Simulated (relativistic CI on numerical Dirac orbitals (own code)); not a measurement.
## Line list: Electric-dipole lines, Es XXV

Computed by Dirac-Coulomb-Breit CI, KLI orbitals optimised for each configuration, QED by a radiative potential, unscaled Slater integrals (own radial code, finite nucleus).

Configurations in the expansion (outside the closed core [Kr] 4d10): 4f¹⁴5s²5p⁶5d⁷, 4f¹⁴5s²5p⁶5d⁶5f, 4f¹⁴5s²5p⁵5d⁸, 4f¹⁴5s²5p⁶5d⁶6s, 4f¹⁴5s²5p⁶5d⁶5g, 4f¹⁴5s5p⁶5d⁸, 4f¹⁴5s²5p⁵5d⁷5f, 4f¹⁴5s²5p⁶5d⁶6p, 4f¹⁴5s²5p⁶5d⁵5f6s, 4f¹⁴5s²5p⁶5d⁵6s6p, 4f¹⁴5s²5p⁵5d⁷5g, 4f¹⁴5s5p⁶5d⁷5f, 4f¹⁴5s²5p⁶5d⁶6d, 4f¹⁴5s²5p⁵5d⁷6s, 4f¹⁴5s²5p⁶5d⁶7s, 4f¹⁴5s²5p⁶5d⁶6f, 4f¹⁴5s²5p⁶5d⁶7p, 4f¹⁴5s²5p⁶5d⁶8s, 4f¹⁴5s²5p⁶5d⁶7f, 4f¹³5s²5p⁶5d⁸, 4f¹⁴5p⁶5d⁸6p, 4f¹⁴5s²5p⁶5d⁵6s², 4f¹⁴5s²5p⁶5d⁴5f6s², 4f¹⁴5s²5p⁶5d⁴5g6s², 4f¹⁴5s²5p⁵5d⁵5f6s², 4f¹⁴5p⁶5d⁹, 4f¹⁴5p⁵5d¹⁰, 4f¹⁴5p⁵5d⁹5f, 4f¹⁴5p⁶5d⁸6s, 4f¹⁴5p⁵5d⁹6s, 4f¹⁴5p⁵5d⁸5f6s. Double excitations out of closed p, d and f shells are left out; levels of such configurations are missing from the list, as are those of other unlisted configurations, and high levels can miss mixing partners. These lack a partner that the ground configuration has and come out too high: 4f¹⁴5s²5p⁵5d⁷5g, 4f¹³5s²5p⁶5d⁸.

```csv
λ vac (nm),Lower,Upper,A (s⁻¹),log gf,S velocity/length
6.1524,4f¹⁴5s²5p⁶5d⁷ ⁴F9/2 [1],4f¹⁴5s²5p⁶5d⁶6p ⁴D°7/2 [396],9.57e+11,0.64,0.75
6.1578,4f¹⁴5s²5p⁶5d⁷ ⁴F9/2 [1],4f¹⁴5s²5p⁶5d⁶5f ⁴D°7/2 [395],1.60e+11,-0.14,0.75
6.2788,4f¹⁴5s²5p⁶5d⁷ ²P3/2 [2],4f¹⁴5s²5p⁶5d⁶6p ⁴P°1/2 [391],6.27e+11,-0.13,0.74
6.3235,4f¹⁴5s²5p⁶5d⁷ ²D5/2 [3],4f¹⁴5s²5p⁶5d⁶6p ⁴D°7/2 [396],1.60e+11,-0.12,0.75
6.3247,4f¹⁴5s²5p⁶5d⁷ ⁴F9/2 [1],4f¹⁴5s²5p⁶5d⁶5f ²F°7/2 [366],2.41e+11,0.06,0.89
6.4243,4f¹⁴5s²5p⁶5d⁷ ²P3/2 [2],4f¹⁴5s²5p⁶5d⁶5f ²D°3/2 [368],1.27e+12,0.50,0.75
6.4353,4f¹⁴5s²5p⁶5d⁷ ²P3/2 [2],4f¹⁴5s²5p⁶5d⁶5f ²D°5/2 [365],4.35e+11,0.21,0.75
6.4751,4f¹⁴5s²5p⁶5d⁷ ⁴F9/2 [1],4f¹⁴5s²5p⁶5d⁶5f ²H°11/2 [339],8.58e+11,0.81,0.75
6.4768,4f¹⁴5s²5p⁶5d⁷ ⁴F9/2 [1],4f¹⁴5s²5p⁶5d⁶5f ²G°9/2 [338],7.74e+11,0.69,0.71
6.4814,4f¹⁴5s²5p⁶5d⁷ ²P3/2 [2],4f¹⁴5s²5p⁶5d⁶5f ²P°1/2 [362],9.21e+11,0.06,0.72
6.4908,4f¹⁴5s²5p⁶5d⁷ ⁴F9/2 [1],4f¹⁴5s²5p⁶5d⁶5f ²G°9/2 [333],1.42e+12,0.95,0.72
6.4935,4f¹⁴5s²5p⁶5d⁷ ²P3/2 [2],4f¹⁴5s²5p⁶5d⁶5f ²D°5/2 [360],1.09e+12,0.61,0.72
6.4959,4f¹⁴5s²5p⁶5d⁷ ⁴F9/2 [1],4f¹⁴5s²5p⁶5d⁶5f ⁴G°11/2 [331],3.66e+12,1.44,0.75
6.4971,4f¹⁴5s²5p⁶5d⁷ ²D5/2 [3],4f¹⁴5s²5p⁶5d⁶5f ²D°3/2 [368],3.10e+12,0.89,0.72
6.4977,4f¹⁴5s²5p⁶5d⁷ ⁴F9/2 [1],4f¹⁴5s²5p⁶5d⁶5f ²F°7/2 [329],6.75e+11,0.53,0.72
6.5044,4f¹⁴5s²5p⁶5d⁷ ²P3/2 [2],4f¹⁴5s²5p⁶5d⁶5f ²F°5/2 [356],9.62e+11,0.56,0.71
6.5045,4f¹⁴5s²5p⁶5d⁷ ⁴F9/2 [1],4f¹⁴5s²5p⁶5d⁶5f ⁴F°9/2 [327],1.04e+12,0.82,0.71
6.5056,4f¹⁴5s²5p⁶5d⁷ ²D5/2 [3],4f¹⁴5s²5p⁶5d⁶5f ²F°7/2 [366],4.27e+12,1.34,0.72
6.5083,4f¹⁴5s²5p⁶5d⁷ ²D5/2 [3],4f¹⁴5s²5p⁶5d⁶5f ²D°5/2 [365],3.85e+12,1.17,0.71
6.5129,4f¹⁴5s²5p⁶5d⁷ ²P3/2 [2],4f¹⁴5s²5p⁶5d⁶5f ²F°5/2 [352],1.72e+12,0.82,0.72
6.5132,4f¹⁴5s²5p⁶5d⁷ ⁴F9/2 [1],4f¹⁴5s²5p⁶5d⁶5f ²F°7/2 [325],2.08e+12,1.02,0.70
6.5360,4f¹⁴5s²5p⁶5d⁷ ²P3/2 [2],4f¹⁴5s²5p⁶5d⁶5f ²P°3/2 [347],2.76e+12,0.85,0.69
6.5373,4f¹⁴5s²5p⁶5d⁷ ⁴F9/2 [1],4f¹⁴5s²5p⁶5d⁶5f ⁴F°9/2 [318],6.25e+11,0.60,0.71
6.5395,4f¹⁴5s²5p⁶5d⁷ ²P3/2 [2],4f¹⁴5s²5p⁶5d⁶5f ²P°1/2 [345],2.37e+12,0.48,0.70
6.5540,4f¹⁴5s²5p⁶5d⁷ ⁴F9/2 [1],4f¹⁴5s²5p⁶5d⁶5f ⁴F°9/2 [314],4.95e+11,0.50,0.73
6.5788,4f¹⁴5s²5p⁶5d⁷ ⁴F9/2 [1],4f¹⁴5s²5p⁶5d⁶5f ⁴D°7/2 [310],9.84e+11,0.71,0.70
6.6114,4f¹⁴5s²5p⁶5d⁷ ²D5/2 [3],4f¹⁴5s²5p⁶5d⁶5f ²P°3/2 [347],5.03e+11,0.12,0.62
6.6882,4f¹⁴5s²5p⁶5d⁷ ²D5/2 [3],4f¹⁴5s²5p⁶5d⁶5f ²D°5/2 [330],1.95e+11,-0.11,0.68
6.7034,4f¹⁴5s²5p⁶5d⁷ ⁴F7/2 [4],4f¹⁴5s²5p⁶5d⁶5f ⁴D°5/2 [389],2.94e+11,0.07,0.67
7.0724,4f¹⁴5s²5p⁶5d⁷ ⁴F7/2 [4],4f¹⁴5s²5p⁶5d⁶5f ²D°5/2 [330],2.76e+11,0.09,0.63
7.0916,4f¹⁴5s²5p⁶5d⁷ ⁴F7/2 [4],4f¹⁴5s²5p⁶5d⁶5f ²F°7/2 [325],1.45e+11,-0.06,0.68
7.1270,4f¹⁴5s²5p⁶5d⁷ ²H9/2 [5],4f¹⁴5s²5p⁶5d⁶5f ²G°9/2 [338],1.80e+11,0.14,0.59
7.1695,4f¹⁴5s²5p⁶5d⁷ ⁴F7/2 [4],4f¹⁴5s²5p⁶5d⁶5f ⁴D°7/2 [310],3.70e+11,0.36,0.63
7.2163,4f¹⁴5s²5p⁶5d⁷ ²H11/2 [9],4f¹⁴5s²5p⁶5d⁶5f ²G°9/2 [338],2.35e+11,0.26,0.64
7.2206,4f¹⁴5s²5p⁶5d⁷ ²H9/2 [5],4f¹⁴5s²5p⁶5d⁶5f ⁴F°9/2 [314],1.97e+11,0.19,0.63
7.2508,4f¹⁴5s²5p⁶5d⁷ ²H9/2 [5],4f¹⁴5s²5p⁶5d⁶5f ⁴D°7/2 [310],2.31e+11,0.16,0.62
7.2931,4f¹⁴5s²5p⁶5d⁷ ⁴P5/2 [7],4f¹⁴5s²5p⁶5d⁶5f ⁴D°7/2 [310],2.44e+11,0.19,0.71
7.3123,4f¹⁴5s²5p⁶5d⁷ ²H11/2 [9],4f¹⁴5s²5p⁶5d⁶5f ⁴F°9/2 [314],2.45e+11,0.29,0.60
7.3131,4f¹⁴5s²5p⁶5d⁷ ²F7/2 [10],4f¹⁴5s²5p⁶5d⁶5f ²D°5/2 [330],2.80e+11,0.13,0.61
7.4160,4f¹⁴5s²5p⁶5d⁷ ⁴F5/2 [13],4f¹⁴5s²5p⁶5d⁶5f ⁴D°5/2 [389],3.12e+11,0.19,0.61
7.8770,4f¹⁴5s²5p⁶5d⁷ ²H11/2 [9],4f¹⁴5s²5p⁶5d⁶5f ²I°11/2 [205],1.14e+11,0.11,0.68
7.9485,4f¹⁴5s²5p⁶5d⁷ ²H11/2 [9],4f¹⁴5s²5p⁶5d⁶5f ²K°13/2 [195],8.77e+10,0.07,0.73
7.9504,4f¹⁴5s²5p⁶5d⁷ ²H9/2 [5],4f¹⁴5s²5p⁶5d⁶5f ⁴H°11/2 [171],8.70e+10,0.00,0.72
7.9582,4f¹⁴5s²5p⁶5d⁷ ⁴F9/2 [1],4f¹⁴5s²5p⁶5d⁶5f ²I°11/2 [56],1.03e+11,0.07,0.72
8.0467,4f¹⁴5s²5p⁶5d⁷ ⁴F9/2 [1],4f¹⁴5s²5p⁶5d⁶5f ⁴F°9/2 [49],6.16e+10,-0.22,0.74
```

Terms are leading LS components. Brackets give the number of a level in order of energy, since labels repeat. The list gives strong lines, with weight on those to low levels, among the lowest 400 of 11047 levels, so that lines to higher ones, which can be the strongest, are missing. Levels whose partners in the same complex of configurations lie outside the list can be far off, and so can their lines. Rates are taken at the computed energies, electric ones in the length gauge. A velocity-to-length ratio far from 1 marks an uncertain rate.

At this charge energies of transitions that change n are usually good to better than 1 %, and those within a shell (Δn = 0) to a few per cent. Terms inside the open d or f shell come out 10 to 20 % too wide with unscaled integrals.

LS names give the leading component of a level, which can be under half, so a name can repeat, a term be missing and a line seem to break the LS rules.

The run behind this needed 18 s of wall time on one thread of Intel Xeon 6975P-C (Granite Rapids). The host was shared with other jobs, which can slow a run.
